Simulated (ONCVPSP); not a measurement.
## How hard is this aluminium ONCV potential?

| Item | Value |
| --- | --- |
| Element | aluminium (Al) |
| Generator | ONCVPSP 4.0.1 |
| Type | optimised norm-conserving Vanderbilt (ONCV) |
| Functional | PBEsol |
| Relativity | scalar-relativistic |
| Frozen core | [He] |
| Valence charge | 11 |
| Reference configuration | 2s2 2p6 3s1.5 (charge +1.5) |
| Partial waves | 2s+3s: rc 0.90 bohr, ncon 3, nbas 6, qcut 10.7 1/bohr, 2 projectors; 2p: rc 0.85 bohr, ncon 3, nbas 6, qcut 13.8 1/bohr, 2 projectors, debl 3.6 Ha; d scattering state at 0.14 Ha: rc 0.80 bohr, ncon 5, nbas 8, qcut 10.6 1/bohr, 2 projectors, debl 0.9 Ha |
| Local potential | polynomial inside 0.75 bohr (lpopt 5, dvloc0 0 Ha) |
| Core correction | Teter function, fcfact 5, rcfact 1.6 |

Problem. For each optimised wave give the share of its norm inside rc, the residual kinetic energy above qcut (Ha) and the cutoffs (Ha) for errors of 10, 1, 0.1 and 0.01 mHa per electron.

Solution.

```json
{"wave": "2s", "norm inside rc": "0.851", "residual KE": "2.4e-05", "10 mHa": "18.4", "1 mHa": "24.5", "0.1 mHa": "48.4", "0.01 mHa": "113.6"}
{"wave": "3s", "norm inside rc": "0.038", "residual KE": "1.5e-05", "10 mHa": "13.7", "1 mHa": "19.9", "0.1 mHa": "44.7", "0.01 mHa": "60.2"}
{"wave": "2p", "norm inside rc": "0.817", "residual KE": "9.9e-05", "10 mHa": "69.8", "1 mHa": "82.6", "0.1 mHa": "95.9", "0.01 mHa": "242.3"}
{"wave": "p projector 2", "norm inside rc": "0.025", "residual KE": "3.0e-05", "10 mHa": "54.7", "1 mHa": "73.5", "0.1 mHa": "87.9", "0.01 mHa": "124.5"}
{"wave": "d projector 1", "norm inside rc": "0.013", "residual KE": "1.6e-04", "10 mHa": "15.0", "1 mHa": "36.8", "0.1 mHa": "62.6", "0.01 mHa": "257.7"}
{"wave": "d projector 2", "norm inside rc": "0.020", "residual KE": "2.8e-04", "10 mHa": "20.2", "1 mHa": "43.3", "0.1 mHa": "66.4", "0.01 mHa": "245.8"}
```

The occupied waves need 83 Ha and 96 Ha for 1 and 0.1 mHa.

Time and hardware: the ONCVPSP run behind this took 3.1 s of wall time on one thread (processor not recorded).
